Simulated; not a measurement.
Coulomb parameter of the 6d shell of the hassium ion Hs2+ in the model configuration [Rn] 5f14 6d3 7s1 7p2, as a second difference U = [E(n + 1) + E(n - 1) - 2 E(n)] / (1)^2 with all orbitals relaxed. "Bare": the charge of the atom changes with n. "Screened": the 7p shell takes up the change at fixed total charge, which measures U(6d,6d) + U(7p,7p) - 2 U(6d,7p). Calculated with a radial shooting solver on a logarithmic mesh with Libxc functionals: Dirac Kohn-Sham, PBE, spin-unpolarised, spherical densities, finite nucleus; open shells are shared between the two j in proportion to 2j + 1; Fermi nuclear charge, rms radius 5.97 fm (estimated from 0.836 A^(1/3) + 0.57 fm).

case	configuration	E - E(n) (eV)
start	[Rn] 5f14 6d3 7s1 7p2	0.000
bare +1	[Rn] 5f14 6d4 7s1 7p2	-23.415
bare -1	[Rn] 5f14 6d2 7s1 7p2	34.131
screened +1	[Rn] 5f14 6d4 7s1 7p1	-10.707
screened -1	[Rn] 5f14 6d2 7s1 7p3	12.161

U(bare) = 10.717 eV, U(screened by 7p) = 1.455 eV, against the Slater integral F0(6d,6d) = 13.344 eV with frozen orbitals.

Time and hardware: 5 timed runs behind this took 0.31 to 0.34 s of wall time each (median 0.33 s), on one thread (processor not recorded).
